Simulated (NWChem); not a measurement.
|  | SMILES | formula | geometry optimised at |
|---|---|---|---|
| A | F[SiH3] | SiH3F | PBE0/def2-SVP |
| B | C([Si@H]([SiH3])F)#C | C2H5FSi2 | PBE0/def2-SVP |
| C | FC1=C[SiH2][SiH2]1 | C2H5FSi2 | PBE0/def2-SVP |
| D | [SiH2](C)OC | C2H8OSi | PBE0/def2-SVP |

### Question
Rank by dipole moment, lowest first, as NWChem gives it at LDA (Slater exchange, VWN5)/def2-TZVP. Flexible species stand in one conformer each, which need not be the lowest.

### Answer
D (0.18 D), C (0.89 D), A (1.34 D), B (1.72 D)
